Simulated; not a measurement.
Reactions of H$_{6}$OSSi$_{2}$ (`[SiH3]O[SiH2]S`).

Program: an electronic-structure code. Geometries: PBE0-D4/def2-TZVP. ΔE: electronic, gas phase. CBS: MP2 limit from def2 TZ/QZ plus the TZ coupled-cluster correction, frozen cores. This one scheme is used for every species. Functionals use def2-TZVPP. B3LYP here is the variant with VWN-RPA as its local correlation; programs differ in this. For Se outer-core shells are correlated without core-valence functions, which leaves a few kJ/mol of doubt a bond. Scalar relativity is left out up to krypton. Each species was taken in one conformer, which may not be the lowest.

| reaction | B3LYP-D4 (kJ/mol) | r2SCAN-D4 (kJ/mol) | MP2/CBS(def2) (kJ/mol) |
| --- | --- | --- | --- |
| `[SiH3]O[SiH2]S` + `[NH2][AlH2]` → `[AlH2][NH][SiH2]O[SiH3]` + H₂S | -5 | -1 | -3 |
| `[SiH3]O[SiH2]S` + H₂ → `[SiH3]S` + silanol | 102 | 102 | 108 |
| `[SiH3]O[SiH2]S` → H₂S + `[SiH]O[SiH3]` | 254 | 281 | 284 |
| `[SiH3]O[SiH2]S` + dimethylamine → `CN(C)[SiH2]S` + silanol | 58 | 57 | 54 |
| `[SiH3]O[SiH2]S` + H₂ → disiloxane + H₂S | 49 | 57 | 60 |
| `[SiH3]O[SiH2]S` + H₂Se → `S[SiH2][SeH]` + silanol | 59 | 53 | 50 |
| `[SiH3]O[SiH2]S` + `O[Si](O)(Cl)Cl` → `O[Si](Cl)(Cl)O[SiH3]` + `O[SiH2]S` | -4 | -3 | -3 |
| `[SiH3]O[SiH2]S` → `O[SiH2]S` + `[SiH2]` | 337 | 355 | 360 |
| `[SiH3]O[SiH2]S` + `C=O` → `O=C[SiH2]O[SiH3]` + H₂S | 77 | 80 | 87 |
| `[SiH3]O[SiH2]S` + H–F → `F[SiH2]O[SiH3]` + H₂S | -88 | -85 | -79 |

Task: Give the CCSD(T)/CBS values in the same order. (Estimate.)

Result: the program gave: -6, 101, 263, 57, 51, 54, -3, 339, 80, -84 kJ/mol.

Largest T1 diagnostic: 0.015, for `C=O`.

Wall times of runs on species here (2 to 14 atoms): PBE0-D4/def2-TZVPP single point (21 runs), 0.05 to 5.5 s each on 2 to 4 threads, plus one NVIDIA H100 GPU for one of the runs; PBE0-D4/def2-TZVP vibrational analysis (18 runs), 0.15 s to 2.7 min each on 2 to 4 threads. They ran on various AMD EPYC, Arm Neoverse and Intel Xeon processors (where recorded). Some hosts and some GPUs were shared, and the program was a development build.
